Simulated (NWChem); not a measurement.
```csv
,SMILES,formula,geometry optimised at
A,[Ge]([Cl])[F],"GeClF, singlet",PBE0/def2-SVP
B,Cl[Si]F,"SiClF, singlet",PBE0/def2-SVP
C,C=CBCl,C2H4BCl,PBE0/def2-SVP
D,C=[CH][InH][Cl],C2H4ClIn,PBE0/def2-SVP
```

Task: Rank by static isotropic polarisability, lowest first, as NWChem gives it at PBE/def2-SVPD; def2 core potentials past Kr. Flexible species stand in one conformer each, which need not be the lowest.

Result: B (44.7 bohr³), A (46.9 bohr³), C (57.7 bohr³), D (78.7 bohr³)
